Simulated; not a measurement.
Cd (SMILES [Cd]), singlet (core potentials on Cd).

The program was given this input:
Input:
```yaml
crystal:
  periodic: [false, false, false]
  atoms:
    - {symbol: Cd, position_ang: [0.00000000, 0.00000000, 0.00000000]}
basis:
  gaussian:
    orbitals: def2-SVP
hamiltonian:
  xc: revpbe
accuracy: high
```

Question: What does this run give for the number of basis functions, total energy?

Answer: 
```json
{
  "number_of_basis_functions": "31",
  "total_energy": "-167.796598 Ha"
}
```
